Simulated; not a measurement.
Lr, configuration [Hg] 5f14 6p5 7s2 7p1 6d1 (not the ground configuration). Calculated with a radial shooting solver on a logarithmic mesh with Libxc functionals: Dirac Kohn-Sham, PBEsol, spin-unpolarised, spherical densities, finite nucleus; open shells fill j = l - 1/2 first; Fermi nuclear charge, rms radius 5.95 fm (estimated from 0.836 A^(1/3) + 0.57 fm).

Unscreened Slater integrals over Kohn-Sham orbitals (eV). Large and small components are both included. Empty in this configuration: 6d5/2.

\begin{tabular}{lr}
integral & value \\ \hline
F0(7p1/2,7p1/2) & 5.8022 \\
F0(7p1/2,6d3/2) & 6.8687 \\
G1(7p1/2,6d3/2) & 2.4856 \\
F0(7p1/2,7s1/2) & 6.4834 \\
G1(7p1/2,7s1/2) & 4.0742 \\
F0(7p1/2,5f7/2) & 7.5619 \\
G4(7p1/2,5f7/2) & 0.23372 \\
F0(7p1/2,6d5/2) & 6.7264 \\
G3(7p1/2,6d5/2) & 1.8500 \\
F0(6d3/2,6d3/2) & 9.7077 \\
F2(6d3/2,6d3/2) & 4.9152 \\
F0(6d3/2,7s1/2) & 8.2997 \\
G2(6d3/2,7s1/2) & 3.2468 \\
F0(6d3/2,5f7/2) & 12.500 \\
F2(6d3/2,5f7/2) & 3.5795 \\
G3(6d3/2,5f7/2) & 1.3927 \\
G5(6d3/2,5f7/2) & 1.0481 \\
F0(6d3/2,6d5/2) & 9.2672 \\
F2(6d3/2,6d5/2) & 4.6524 \\
G2(6d3/2,6d5/2) & 4.6338 \\
G4(6d3/2,6d5/2) & 3.0019 \\
F0(7s1/2,7s1/2) & 7.5499 \\
F0(7s1/2,5f7/2) & 9.6386 \\
G3(7s1/2,5f7/2) & 0.46691 \\
F0(7s1/2,6d5/2) & 8.0448 \\
G2(7s1/2,6d5/2) & 3.4377 \\
F0(5f7/2,5f7/2) & 24.812 \\
F2(5f7/2,5f7/2) & 12.266 \\
F4(5f7/2,5f7/2) & 8.0115 \\
F6(5f7/2,5f7/2) & 5.8864 \\
F0(5f7/2,6d5/2) & 11.581 \\
F2(5f7/2,6d5/2) & 3.0425 \\
F4(5f7/2,6d5/2) & 1.4803 \\
G1(5f7/2,6d5/2) & 1.4366 \\
G3(5f7/2,6d5/2) & 1.0956 \\
G5(5f7/2,6d5/2) & 0.82922 \\
F0(6d5/2,6d5/2) & 8.8810 \\
F2(6d5/2,6d5/2) & 4.4584 \\
F4(6d5/2,6d5/2) & 2.8805 \\
\end{tabular}

Timing: the run behind this took 0.32 s of wall time on one thread (processor not recorded).
